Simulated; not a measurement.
Reactions of CH₈BClSi₂ (`CB[SiH2][SiH2]Cl`).

Gas-phase electronic energies from the program, PBE0-D4/def2-TZVP geometries. CCSD(T)/CBS adds triple-zeta CCSD(T) − MP2 to the extrapolated MP2 energy (def2 sets, frozen cores). This one scheme is used for every species. For Ga outer-core shells are correlated without core-valence functions, which leaves a few kJ/mol of doubt a bond. Scalar relativity is left out up to krypton. One conformer a species, not always the lowest.

Question: Order these by ΔE at CCSD(T)/CBS, lowest first. (Best estimate.)
A. `CB[SiH2][SiH2]Cl` + `[GaH3]` → `C[BH][GaH2]` + `[SiH3][SiH2]Cl`
B. `CB[SiH2][SiH2]Cl` + H₂O → `CB[SiH2]O` + `[SiH3]Cl`
C. `CB[SiH2][SiH2]Cl` + PH₃ → `P[SiH2]Cl` + `CB[SiH3]`
D. `CB[SiH2][SiH2]Cl` + `O[SiH2]F` → `CBO[SiH2]F` + `[SiH3][SiH2]Cl`
E. `CB[SiH2][SiH2]Cl` + PH₃ → `CBP` + `[SiH3][SiH2]Cl`

Answer: D (-147.2 kJ/mol), B (-64.5 kJ/mol), E (-37.2 kJ/mol), C (-9.3 kJ/mol), A (+2.8 kJ/mol).

Largest T1 diagnostic: 0.015, for `CBP`.

Wall times of runs on species here: PBE0-D4/def2-TZVP vibrational analysis (11 runs), 0.8 s to 2.7 min each. They ran on 2 threads of various AMD EPYC, Arm Neoverse and Intel Xeon processors (where recorded). Some shared hosts; development build.
